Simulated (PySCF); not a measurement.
# Telling isomers of C$_{3}$H$_{8}$N$_{2}$Si apart by NMR

- structure optimised with GFN2-xTB
- shieldings: GIAO PBE0/pcSseg-1
- run in PySCF 2.14.0 with density-fitted response routines
- rapidly exchanging positions averaged, non-relativistic, no solvent, a single conformation

Shifts are taken against calculated references (same method and geometry level): TMS for 1H (31.72 ppm), 13C (186.93 ppm). Where no couplings were computed, multiplicities follow the n + 1 count of equivalent neighbours, and m marks all less simple cases (inequivalent or close neighbours, rings, F or P nearby). Shifts are as computed. Against solution values, carbons near 30 ppm lie about +3 ppm off and those near 130 ppm about +5 ppm. Of 1309 compounds with measured shifts, 239 miss one by over three times the rms of a fit or turn the order of signals round; such compounds aren't used in these exercises. OH and NH positions are gas-phase values without hydrogen bonding to other molecules.

(1) Tabulate the signals of `C[C@@H](C#N)[SiH2]N`, `C=C1CN[Si@H]1N`, `N[SiH](N)C1=CC1`, `C=C/C=N\[SiH2]N` and their relative energies.

(2) What is the quickest way to tell N[SiH](N)C1=CC1 from C=C/C=N\[SiH2]N?

(3) What is the quickest way to tell C[C@@H](C#N)[SiH2]N from C=C1CN[Si@H]1N?

(4) What is the quickest way to tell C[C@@H](C#N)[SiH2]N from N[SiH](N)C1=CC1?

Answers

(1) 
```tsv
SMILES	carbon types	δC	δH	E rel. (kcal/mol)
C[C@@H](C#N)[SiH2]N	1×C 1×CH 1×CH3	125.7, 15.1, 8.5	4.92 (m, 1H), 4.80 (m, 1H), 1.93 (m, 1H), 1.40 (d, 3H), 0.16 (br s, 2H)	0.0
C=C1CN[Si@H]1N	1×C 2×CH2	166.5, 127.9, 53.3	5.85 (m, 1H), 5.85 (m, 1H), 5.32 (s, 1H), 4.13 (m, 1H), 4.00 (m, 1H), 1.30 (br s, 2H), 1.21 (br s, 1H)	2.5
N[SiH](N)C1=CC1	1×C 1×CH 1×CH2	136.7, 127.3, 6.4	8.06 (t, 1H), 5.50 (s, 1H), 0.93 (m, 2H), 0.42 (br s, 4H)	21.6
C=C/C=N\[SiH2]N	2×CH 1×CH2	173.2, 142.9, 136.9	8.62 (d, 1H), 6.46 (m, 1H), 6.22 (m, 1H), 5.94 (m, 1H), 5.20 (s, 2H), 0.78 (br s, 2H)	9.5
```

Energies are electronic energies at PBE0/pcSseg-1 on these geometries, without zero-point or thermal terms, each for the one conformer computed, which needn't be the lowest.

(2) Both give the same number of carbon signals, but DEPT or the intensities differ. The first has a fully substituted alkene carbon (C) at 127.3 ppm, the second a terminal =CH2 carbon at 136.9 ppm. Their most deshielded carbons lie at 136.7 and 173.2 ppm. In the proton spectra the most deshielded non-exchanging signals are 8.06 (t, 1H) and 8.62 (d, 1H).

(3) Both give the same number of carbon signals, but DEPT or the intensities differ. The first has a methyl carbon (CH3) at 15.1 ppm, the second a terminal =CH2 carbon at 127.9 ppm. Their most deshielded carbons lie at 125.7 and 166.5 ppm. In the proton spectra the most deshielded non-exchanging signals are 4.92 (m, 1H) and 5.85 (m, 1H).

(4) Both give the same number of carbon signals, but DEPT or the intensities differ. The first has a methyl carbon (CH3) at 15.1 ppm, the second an alkene CH at 136.7 ppm. Their most deshielded carbons lie at 125.7 and 136.7 ppm. In the proton spectra the most deshielded non-exchanging signals are 4.92 (m, 1H) and 8.06 (t, 1H).

Time and hardware: 4 timed runs behind this (PBE0/pcSseg-1 NMR shielding; inputs of 14 atoms) needed 29 to 38 s of wall time each, on one thread of Arm Neoverse N1. The hosts were shared with other jobs, which can slow a run.
